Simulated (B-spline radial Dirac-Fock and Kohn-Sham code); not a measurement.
**Elastic scattering of 3.98 keV electrons by the free mendelevium atom**

Method: relativistic (Dirac) partial waves in the static field of the Dirac-Fock atom with Furness-McCarthy exchange, without polarisation or absorption potentials. Computed with a radial atomic solver.

Input file task.json (cfg lists n, l and occupation; rrms is the nuclear radius in fm):

```json
{"items": [{
  "Z": 101,
  "q": 0,
  "cfg": [[1, 0, 2], [2, 0, 2], [2, 1, 6], [3, 0, 2], [3, 1, 6], [3, 2, 10], [4, 0, 2], [4, 1, 6], [4, 2, 10], [4, 3, 14], [5, 0, 2], [5, 1, 6], [5, 2, 10], [5, 3, 13], [6, 0, 2], [6, 1, 6], [7, 0, 2]],
  "A": 258,
  "rrms": 5.8921,
  "do": "elastic",
  "energies": [[3980.0, 0]],
  "theta": [5, 10, 15, 20, 25, 30, 35, 40, 45, 50, 55, 60, 65, 70, 75, 80, 85, 90, 95, 100, 105, 110, 115, 120, 125, 130, 135, 140, 145, 150, 155, 160, 165, 170, 175]
}]}
```

Launch: `python xray2_run.py task.json out`

```
θ (°)  dσ/dΩ (Å²/sr)  Sherman function
    5           13.5             0.000
   10           2.20             0.003
   15          0.686             0.006
   20          0.322             0.001
   25          0.179            -0.016
   30          0.110            -0.036
   35         0.0730            -0.040
   40         0.0523            -0.014
   45         0.0395             0.038
   50         0.0305             0.096
   55         0.0234             0.140
   60         0.0178             0.145
   65         0.0135             0.089
   70         0.0106            -0.035
   75        0.00897            -0.191
   80        0.00861            -0.294
   85        0.00922            -0.291
   90         0.0104            -0.210
   95         0.0116            -0.102
  100         0.0122             0.005
  105         0.0120             0.106
  110         0.0107             0.206
  115        0.00851             0.315
  120        0.00575             0.449
  125        0.00319             0.600
  130        0.00172             0.458
  135        0.00219            -0.290
  140        0.00531            -0.403
  145         0.0114            -0.308
  150         0.0203            -0.224
  155         0.0312            -0.162
  160         0.0432            -0.116
  165         0.0547            -0.080
  170         0.0643            -0.051
  175         0.0706            -0.024
```

The total elastic cross section is 1.73 Å², the first transport cross section 0.201 Å² and the second, weighted with (3/2) sin²θ, 0.226 Å². The mean deflection is ⟨1 − cos θ⟩ = 0.116, and 4.7 % of the collisions scatter beyond 90°.

On this grid of angles the cross section has minima near 80°, 130°.
